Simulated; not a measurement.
The gradient vanishes at this geometry of Au2Br2 (point group C2v).

```xyz
4

Au     0.0000     0.0000    -0.7654
Au     0.0000     0.0000     1.7774
Br     2.3784     0.0000    -0.5060
Br    -2.3784     0.0000    -0.5060
```
Charge 0, spin multiplicity 1.

Task: Minimum or saddle, according to PBE0-D3(BJ)/def2-TZVP with def2 ECPs, restricted?

Result: First-order saddle, 47i cm⁻¹. Harmonic wavenumbers (cm⁻¹): 47i, 46, 71, 174, 220, 265. The lowest imaginary mode moves mainly Br4, Br3, Au2. Stepping along it and relaxing lowers the energy by 28.79 kJ/mol: the atoms rearrange to a network that is planar, 4 bonds (1 Au with 2 neighbours, 1 Au with 3 neighbours, 1 Br with 1 neighbour, 1 Br with 2 neighbours), and the point group is then Cs (minimum). The finite-difference Hessian keeps the D3 coordination weights fixed. Spin–orbit coupling is left out, which matters for heavy atoms.
